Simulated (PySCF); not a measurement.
A series of related compounds: SMILES C1([P@@](C)(=O)O)CCCC1, C6H13O2P; `C[P@@](=O)(O)CC(F)(F)F`, C3H6F3O2P; dimethylphosphinic acid (SMILES CP(C)(=O)O); SMILES CC[P@](C)(=O)O, C3H9O2P; SMILES C[P@](=O)(O)C(F)(F)F, C2H4F3O2P; `CC#C[P@@](C)(=O)O`, C4H7O2P; SMILES c1c(C)cccc1[P@@](C)(=O)O, C8H11O2P; `C1([P@@](C=C)(=O)O)CCCC1`, C7H13O2P; `C(CC)(C)(C)[P@@](C)(=O)O`, C6H15O2P; SMILES C#CC[P@@](C)(=O)O, C4H7O2P.

[PySCF 2.14.0 with density-fitted response routines: shielding tensors at PBE0/pcSseg-1 (GIAO); coordinates at the GFN2-xTB level; one conformer; no solvent; rapidly exchanging positions averaged; no relativistic terms]

Referencing at the same level of theory: 31P (σ = 318.38 ppm) against H3PO4.

How does the 31P shift change along the series?

Results:


```
                compound                       change  δ (ppm)  HOMO–LUMO gap (eV)
     C[P@](=O)(O)C1CCCC1                         base     45.0                8.68
  C[P@@](=O)(O)CC(F)(F)F     cPent replaced by CH2CF3     23.9                9.15
 dimethylphosphinic acid        cPent replaced by CH3     38.5                8.88
          CC[P@](C)(=O)O       cPent replaced by C2H5     43.5                8.67
    C[P@](=O)(O)C(F)(F)F        cPent replaced by CF3     22.2                9.39
       CC#C[P@@](C)(=O)O   cPent replaced by propynyl      4.3                7.91
Cc1cccc([P@@](C)(=O)O)c1    cPent replaced by m-tolyl     30.4                6.50
   C=C[P@](=O)(O)C1CCCC1        CH3 replaced by vinyl     37.1                7.08
  CCC(C)(C)[P@@](C)(=O)O      cPent replaced by tAmyl     50.8                8.59
       C#CC[P@@](C)(=O)O  cPent replaced by propargyl     38.7                8.35
```

Timing: 10 timed runs behind this (PBE0/pcSseg-1 NMR shielding; inputs of 12 to 24 atoms) took 13 to 84 s of wall time each (median 47 s), on one thread of Arm Neoverse V1 or Arm Neoverse V2 (where recorded). Some hosts were shared with other jobs, which can slow a run.
